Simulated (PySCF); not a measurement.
# Quadrupole couplings in [RuCp(CO)2(PH3)]+ (SMILES [O+]#[C-]->[Ru+2]1234(<-[PH3])(<-[C-]#[O+])<-[cH]5[cH]->1[cH]->2[cH-]->3[cH]->45)

Geometry:
```json
{"atom": "Ru1", "x (Å)": "0.132", "y (Å)": "0.283", "z (Å)": "-0.350"}
{"atom": "C2", "x (Å)": "-1.107", "y (Å)": "0.321", "z (Å)": "1.510"}
{"atom": "C3", "x (Å)": "-0.092", "y (Å)": "1.332", "z (Å)": "1.599"}
{"atom": "C4", "x (Å)": "1.175", "y (Å)": "0.691", "z (Å)": "1.573"}
{"atom": "C5", "x (Å)": "0.959", "y (Å)": "-0.724", "z (Å)": "1.466"}
{"atom": "C6", "x (Å)": "-0.449", "y (Å)": "-0.941", "z (Å)": "1.445"}
{"atom": "H7", "x (Å)": "-2.184", "y (Å)": "0.484", "z (Å)": "1.547"}
{"atom": "H8", "x (Å)": "-0.263", "y (Å)": "2.404", "z (Å)": "1.692"}
{"atom": "H9", "x (Å)": "2.143", "y (Å)": "1.187", "z (Å)": "1.642"}
{"atom": "H10", "x (Å)": "1.729", "y (Å)": "-1.495", "z (Å)": "1.465"}
{"atom": "H11", "x (Å)": "-0.942", "y (Å)": "-1.912", "z (Å)": "1.399"}
{"atom": "C12", "x (Å)": "1.701", "y (Å)": "0.420", "z (Å)": "-1.397"}
{"atom": "O13", "x (Å)": "2.671", "y (Å)": "0.512", "z (Å)": "-1.983"}
{"atom": "C14", "x (Å)": "-0.719", "y (Å)": "1.649", "z (Å)": "-1.342"}
{"atom": "O15", "x (Å)": "-1.239", "y (Å)": "2.498", "z (Å)": "-1.891"}
{"atom": "P16", "x (Å)": "-0.714", "y (Å)": "-1.334", "z (Å)": "-1.778"}
{"atom": "H17", "x (Å)": "-2.085", "y (Å)": "-1.657", "z (Å)": "-1.639"}
{"atom": "H18", "x (Å)": "-0.133", "y (Å)": "-2.623", "z (Å)": "-1.702"}
{"atom": "H19", "x (Å)": "-0.645", "y (Å)": "-1.102", "z (Å)": "-3.172"}
```

Total charge +1.

Level of theory for the field gradients with picture change: PBE0/pcSseg-1 (x2c-TZVPall-2c with s functions decontracted on Ru, pcSseg-1 with s functions decontracted on P), two-component X2C with spin–orbit coupling (screened-nuclear two-electron part), isolated molecule, Gaussian nuclear model, PBE0-D3(BJ)/def2-SVP geometry (PySCF integrals, density fitting).

Quadrupole moments (barn): 17O -0.02558.

**Question.** Give Vzz, the asymmetry η and eQq/h.

**Answer.** 
```tsv
nucleus	atoms	Vzz (au)	η	eQq/h (MHz)
17O	O13/O15	-0.269	0.71	1.62
```

**Question.** What do the heavy atoms' gradients become without picture change?

**Answer.** 
```
atoms  with picture change  without
  Ru1                1.470    1.462
```

Vzz in au. Without picture change the untransformed operator acts on decoupled orbitals, whose amplitude near the nucleus is too large, though p and d parts of opposite sign can make the total fall.

Run time: the PySCF run behind this (19 atoms in its input) took 14 min on one thread of Arm Neoverse V2, with a peak memory of 2.5 GiB. The host was shared with other jobs, which can slow a run.
